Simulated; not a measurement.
Reaction: BPH4 (SMILES BP) → BPH3 (SMILES [BH]P, doublet) + H (doublet) (the B-H bond breaks)
Each species at its own B3LYP-D3(BJ)/def2-TZVP minimum.

Total energies in hartree. Radicals and triplets start from unrestricted determinants; spin-orbit coupling is neglected. Correlated methods leave the cores frozen. No relativity. For partners of very few electrons the exact lower level stands in for a higher one.

```csv
species,HF/cc-pV(T+d)Z,CCSD(T)/cc-pV(T+d)Z,HF/cc-pV(Q+d)Z,CCSD(T)/cc-pV(Q+d)Z,CCSDT(Q)/cc-pV(T+d)Z
1: BPH4 (SMILES BP),-367.75075,-368.06560,-367.75591,-368.08662,-368.06744
"2: BPH3 (SMILES [BH]P, doublet)",-367.11326,-367.39529,-367.11820,-367.41518,-367.39733
3: H (doublet),-0.49981,-0.49981,-0.49995,-0.49995,-0.49981
```

Task: Work out the bond dissociation energy (enthalpy at 298 K, B3LYP-D3(BJ) rigid-rotor harmonic-oscillator terms) in kcal/mol: take Hartree-Fock from cc-pV(Q+d)Z, extrapolate the CCSD(T) correlation energy as X^-3 (X = 3, 4), and add CCSDT(Q) - CCSD(T) in cc-pV(T+d)Z. The further terms named in the bracket sum to -0.00857 hartree. 1 hartree = 627.51 kcal/mol.

Result: 
Species 1: correlation (64·(-0.33071) - 27·(-0.31485))/37 = -0.34228; step -0.00184; E1 = -367.75591 + (-0.34228) + (-0.00184) = -368.10003
Species 2: correlation (64·(-0.29698) - 27·(-0.28203))/37 = -0.30789; step -0.00204; E2 = -367.11820 + (-0.30789) + (-0.00204) = -367.42813
Species 3: correlation (64·(0.00000) - 27·(0.00000))/37 = 0.00000; step +0.00000; E3 = -0.49995 + (0.00000) + (+0.00000) = -0.49995
-1·E1 +1·E2 +1·E3 -0.00857 = 0.16338 hartree = 102.5 kcal/mol.
